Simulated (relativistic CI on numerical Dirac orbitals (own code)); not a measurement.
**Slater and spin-orbit integrals, Sg¹⁰⁴⁺**

Method of calculation: Dirac-Coulomb-Breit CI, KLI orbitals optimised for each configuration, model QED, unscaled Slater integrals (own radial code, finite nucleus).

Slater integrals F^k, G^k are unscaled and averaged over j, outside the closed core (none); ζ comes from projecting the Hamiltonian with its Breit term on Σ l·s of the shell.

- 1s 2s: G^0(1s,2s) = 1.0866e+06 cm⁻¹; <r>(1s) = 0.01078, <r^2>(1s) = 0.0001671, <r>(2s) = 0.04277, <r^2>(2s) = 0.002236 (bohr units).
- 1s 2p: G^1(1s,2p) = 1.0362e+06, ζ(2p) = 4.8315e+07 cm⁻¹; <r>(1s) = 0.01078, <r^2>(1s) = 0.0001671, <r>(2p) = 0.04085, <r^2>(2p) = 0.00209 (bohr units).
- 1s 3s: G^0(1s,3s) = 273610 cm⁻¹; <r>(1s) = 0.01077, <r^2>(1s) = 0.0001669, <r>(3s) = 0.1037, <r^2>(3s) = 0.01246 (bohr units).

Averages of the first 10 configurations, taken without configuration mixing, which lowers the lowest level and can move excited configurations by several eV; other configurations of the list can lie among them:

```
Configuration  Parity  States  Average energy above the lowest level (eV)
          1s2    even       1                                           2
        1s 2s    even       4                                      134821
        1s 2p     odd      12                                      140871
        1s 3s    even       4                                      162602
        1s 3p     odd      12                                      164399
        1s 3d    even      20                                      165658
        1s 4s    even       4                                      171891
        1s 4p     odd      12                                      172635
        1s 4d    even      20                                      173161
        1s 4f     odd      28                                      173333
```

Run time: a run of the calculation behind this took 1.5 s on one thread (processor not recorded).
